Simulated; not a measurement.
Np LXVIII, configuration [Ar] 3d8.

All-electron calculation, scalar-relativistic Kohn-Sham, PBE, spin-polarised, spherical densities, finite nucleus; open shells are filled with parallel spins first (spin-orbit coupling, left out, can overturn this in heavy ions); Fermi nuclear charge, rms radius 5.7436 fm. Program: a radial shooting solver on a logarithmic mesh with Libxc functionals.

Energy parts (eV):
total: -663369.23
kinetic: 800677.26
electron-nucleus: -1545499.02
Hartree: 89710.51
exchange-correlation: -8257.98

Orbitals (lengths in bohr, moments of r in powers of bohr; <r^-3> diverges for s and p1/2; r(max) is where P^2 peaks):
orbital  occ.  eigenvalue (eV)    r(max)  <1/r>  <r^-3>      <r^2>
1s up       1        -123695.7  0.007972  125.0       -  0.0002539
1s down     1        -123695.6  0.007972  125.0       -  0.0002539
2s up       1        -26919.13   0.04744  29.57       -   0.003763
2s down     1        -26908.45   0.04743  29.58       -   0.003761
2p up       3        -23089.65   0.04061  24.57   50120   0.003372
2p down     3        -23080.44   0.04060  24.58   50160   0.003369
3s up       1        -9903.300    0.1324  11.23       -    0.02292
3s down     1        -9889.944    0.1325  11.22       -    0.02294
3p up       3        -8822.527    0.1346  9.833   13150    0.02418
3p down     3        -8809.607    0.1347  9.823   13120    0.02421
3d up       5        -7971.901    0.1091  9.112    1466    0.01965
3d down     3        -7955.766    0.1092  9.106    1464    0.01969

The highest occupied level is 3d down at -7955.8 eV. The spin density at the nucleus is -139.2 e/bohr^3 (1s -18.6, 2s -338.5, 3s 217.9). Summed over all electrons, <r^2> = 0.3766 bohr^2, which gives a Langevin (diamagnetic) susceptibility term of -0.298 x 10^-6 cm^3/mol. Spin moment in Bohr magnetons: 2. The density falls to 0.001 e/bohr^3 at r = 0.49 bohr. For comparison, the ionisation energy in NIST's Atomic Spectra Database is 7950 eV (theoretical). In exact Kohn-Sham theory the highest level is minus the ionisation energy; the functional's error, spin-orbit coupling or QED terms that a run lacks, the filling of open shells and the uncertainty of a tabulated value can all part the two.

The run behind this took 0.12 s of wall time on one thread (processor not recorded).
